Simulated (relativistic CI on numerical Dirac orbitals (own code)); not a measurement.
**Radial parameters of Rg33+**

These numbers are calculated, not measured: Dirac-Coulomb-Breit CI, separate exchange-only KLI orbitals for each configuration, QED by a radiative potential, unscaled Slater integrals (own radial code, finite nucleus).

Slater integrals F^k, G^k are unscaled and averaged over j, outside the closed core [Kr] 4d10 4f14; ζ comes from projecting the Hamiltonian with its Breit term on Σ l·s of the shell.

- 5s²5p⁶5d⁹5f: ζ(5d) = 111480, F^2(5d,5f) = 179990, F^4(5d,5f) = 123280, G^1(5d,5f) = 222050, G^3(5d,5f) = 143310, G^5(5d,5f) = 105070, ζ(5f) = 19901 cm⁻¹; <r>(5d) = 0.549, <r^2>(5d) = 0.3392, <r>(5f) = 0.5845, <r^2>(5f) = 0.3875 (bohr units).
- 5s²5p⁶5d⁹6s: ζ(5d) = 112050, G^2(5d,6s) = 51475 cm⁻¹; <r>(5d) = 0.548, <r^2>(5d) = 0.3381, <r>(6s) = 0.7749, <r^2>(6s) = 0.6668 (bohr units).
- 5s²5p⁶5d⁹5g: ζ(5d) = 111520, F^2(5d,5g) = 177770, F^4(5d,5g) = 118760, G^2(5d,5g) = 151820, G^4(5d,5g) = 110000, G^6(5d,5g) = 84358, ζ(5g) = 1923.5 cm⁻¹; <r>(5d) = 0.5489, <r^2>(5d) = 0.3391, <r>(5g) = 0.6177, <r^2>(5g) = 0.4286 (bohr units).

Averages of the first 9 configurations, taken without configuration mixing, which lowers the lowest level and can move excited configurations by several eV; other configurations of the list can lie among them:

```json
{"Configuration": "5s²5p⁶5d¹⁰", "Parity": "even", "States": "1", "Average energy above the lowest level (eV)": "0.0"}
{"Configuration": "5s²5p⁶5d⁹5f", "Parity": "odd", "States": "140", "Average energy above the lowest level (eV)": "218.9"}
{"Configuration": "5s²5p⁶5d⁹6s", "Parity": "even", "States": "20", "Average energy above the lowest level (eV)": "242.9"}
{"Configuration": "5s²5p⁶5d⁹5g", "Parity": "even", "States": "180", "Average energy above the lowest level (eV)": "431.5"}
{"Configuration": "5s²5p⁵5d¹⁰5f", "Parity": "even", "States": "84", "Average energy above the lowest level (eV)": "488.5"}
{"Configuration": "5s²5p⁶5d⁹6p", "Parity": "odd", "States": "60", "Average energy above the lowest level (eV)": "352.9"}
{"Configuration": "5s²5p⁵5d¹⁰5g", "Parity": "odd", "States": "108", "Average energy above the lowest level (eV)": "701.4"}
{"Configuration": "5s5p⁶5d¹⁰5f", "Parity": "odd", "States": "28", "Average energy above the lowest level (eV)": "749.5"}
{"Configuration": "5s²5p⁶5d⁹6d", "Parity": "even", "States": "100", "Average energy above the lowest level (eV)": "467.8"}
```

Timing: the run behind this needed 1.4 s of wall time on one thread of Arm Neoverse N1. The host was shared with other jobs.
